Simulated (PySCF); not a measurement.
Structure problem from calculated spectra and properties.

Formula: C5H16N2Si2.

- 1H NMR: chemical shifts (computed TMS as zero) by class: 5.71 (4 H), 1.18 (6 H), 1.16 (2 H), 1.09 (3 H), -0.17 (1 H) ppm [GIAO PBE0/pcSseg-1]
- UV, first state: lowest singlet excitation: 5.48 eV (226 nm, f = 0.008) [TDDFT CAM-B3LYP/def2-SVPD]
- Valence photoelectron: vertical ionisation energy: 8.43 eV [ΔSCF CAM-B3LYP/def2-SVPD]
- Polarisability: 121.4 au [CAM-B3LYP/def2-SVPD]
- Rotational structure: rotational constants A, B, C: 1.648, 0.905, 0.809 GHz [PBE0-D3(BJ)/def2-SVP]
- XPS: Si2p3/2 106.9 (×2), C1s 290.1 (×2), C1s 290.3, C1s 290.3, C1s 291.3, N1s 403.3, N1s 403.7, Si1s 1846.9 (×2) eV [ΔSCF SCAN, pcX-2 on the ionised atom, pcseg-1 elsewhere, spin-free X2C, 2p3/2 from a spin–orbit splitting computed afterwards within the 2p shell]
- 13C NMR: chemical shifts (computed TMS as zero) by class: 51.6 (1 C), 40.3 (1 C), 31.0 (2 C), 10.2 (1 C) ppm [GIAO PBE0/pcSseg-1]
- Dipole: 0.20 D [CAM-B3LYP/def2-SVPD]
- UV, strongest line: among the 10 lowest singlet transitions: S10 at 7.64 eV (162 nm, f = 0.020) [TDDFT CAM-B3LYP/def2-SVPD]
- NMR, other nuclei: isotropic shieldings of nuclei other than C and H, by class: 215 (1 N), 261 (1 N), 374 (2 Si) ppm [GIAO PBE0/pcSseg-1]

The electronic properties come from PySCF, for the isolated species, density fitting. Levels stand in brackets. Isolated species at its PBE0-D3(BJ)/def2-SVP geometry (one conformer only). NMR values are class means; diastereotopic atoms form classes of their own.

Task: Give a SMILES that accounts for the data.

Result: Numbering: `[CH3:1][CH2:2][C:3]([CH3:4])([CH3:5])[N:6]1[SiH2:7][NH:8][SiH2:9]1`. Its formula, C5H16N2Si2, gives 1 degree of unsaturation: 1 ring and 0 π bonds in the structure found. 5 carbons fall into 4 classes; from least to most shielded: chain sp3 carbon bound to nitrogen [C3] (51.6 ppm), chain CH2 carbon [C2] (40.3 ppm), methyl carbon [C4/C5] (31.0 ppm, 2 C, up to 7.2 ppm apart in this geometry), methyl carbon [C1] (10.2 ppm). Hydrogen classes from least to most shielded: 4 H on 2 SiH2 silicons, Si7/Si9 (5.71 ppm), 6 H on 2 methyl carbons, C4/C5 (1.18 ppm, a mean of values up to 0.8 ppm apart in this geometry), 2 H on a chain CH2 carbon, C2 (1.16 ppm), 3 H on a methyl carbon, C1 (1.09 ppm, a mean of values up to 0.6 ppm apart in this geometry), 1 H on a nitrogen bridging silicon atoms, N8 (-0.17 ppm). The other shieldings belong to: 215 ppm, nitrogen bridging silicon atoms [N6]; 261 ppm, nitrogen bridging silicon atoms [N8]; 374 ppm, SiH2 silicon [Si7/Si9]. The core levels belong to: Si2p3/2 106.9 eV, SiH2 silicon [Si7/Si9]; C1s 290.1 eV, methyl carbon [C4/C5]; C1s 290.3 eV, chain CH2 carbon [C2]; C1s 290.3 eV, methyl carbon [C1]; C1s 291.3 eV, sp3 carbon bound to nitrogen [C3]; N1s 403.3 eV, nitrogen bridging silicon atoms [N6]; N1s 403.7 eV, nitrogen bridging silicon atoms [N8]; Si1s 1846.9 eV, SiH2 silicon [Si7/Si9]. One atom of each topological class was ionised and stands for its class. The first electron is taken from the HOMO, whose largest Löwdin shares are 0.52 on a nitrogen bridging silicon atoms, 0.07 on the sp3 carbon bound to nitrogen, 0.07 on an SiH2 silicon and 0.07 on a methyl carbon. The optimised geometry has point group C1 and is an asymmetric top. Structure: `CCC(C)(C)N1[SiH2]N[SiH2]1`. The assignments are read from this structure; whether some other isomer fits the data as well wasn't checked.

Conformer computed: `[CH3:1][CH2:2][C:3]([CH3:4])([CH3:5])[N:6]1[SiH2:7][NH:8][SiH2:9]1`: C1–C2–C3–C4 -179°, C2–C3–N6–Si7 49°.

Cost: 4 timed runs behind this (inputs of 25 atoms) took 72 s to 9.8 min of wall time each, on one thread of AMD EPYC 7R43. Of these: PBE0/pcSseg-1 NMR shielding, 72 s; PBE0-D3(BJ)/def2-SVP geometry optimisation, 4.5 min; TDDFT CAM-B3LYP/def2-SVPD, 9.8 min. The times give a sense of scale, and aren't a controlled comparison. The hosts were shared, so the times are rough.
